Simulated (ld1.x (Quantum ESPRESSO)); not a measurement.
## Building the PAW potential for europium (Eu) (LDA (PZ), scalar-relativistic).

- Element: europium (Eu)
- Generator: ld1.x (Quantum ESPRESSO) 7.5
- Type: PAW
- Functional: LDA (PZ)
- Relativity: scalar-relativistic
- Frozen core: [Kr] 4d10
- Valence charge: 17
- Reference configuration: 4f6.5 5s2 5p6 5d0.5 6s2 6p0
- Partial waves: 5s (bound): rcut 1.75, rcutus 1.85 bohr; 6s (bound): rcut 1.75, rcutus 1.85 bohr; 5p (bound): rcut 2.45, rcutus 2.90 bohr; 6p (bound, empty): rcut 2.45, rcutus 2.90 bohr; 5d (bound): rcut 2.20, rcutus 2.85 bohr; 5d channel at 5 Ry: rcut 2.20, rcutus 2.85 bohr; 4f (bound): rcut 0.55, rcutus 0.75 bohr; 4f channel at -0.1 Ry: rcut 0.55, rcutus 0.75 bohr
- Local potential: all-electron potential smoothed inside 0.90 bohr (lloc = -1)
- Core correction: Bessel-smoothed model core inside 0.70 bohr
- Augmentation charge: BESSEL, radius 0.45 bohr

All-electron outer shells of the reference configuration (LDA (PZ), scalar-relativistic, ld1.x):

| shell | level (eV) | outermost node (bohr) | outermost maximum (bohr) |
| --- | --- | --- | --- |
| 4p | -261.11 | 0.30 | 0.55 |
| 4d | -137.93 | 0.27 | 0.57 |
| 5s | -46.56 | 0.67 | 1.23 |
| 5p | -25.31 | 0.72 | 1.39 |
| 4f | -5.62 | – | 0.59 |
| 6s | -4.01 | 1.65 | 3.47 |
| 5d | -2.26 | 0.81 | 2.08 |
| 6p | -1.34 | 1.99 | 4.74 |

Calculated quality:

```
Configuration tests                       : test run stopped at test 4 of 9 (negative rho)
Lowest eigenvalue of the overlap operator : -1.12 (p channel); it is negative, so in a basis up to 400 Ry S is not positive definite and the file is unfit for use
```

The ghost test of this file was not conclusive. Its overlap operator is not positive definite in a basis up to 400 Ry (lowest eigenvalue s -0.0037, p -1.12), so the file is unfit for use: the generalised eigenproblem breaks down once the basis is large enough, and its test numbers describe a broken file.

Generation and tests took about 3 s on one core of a shared server CPU.
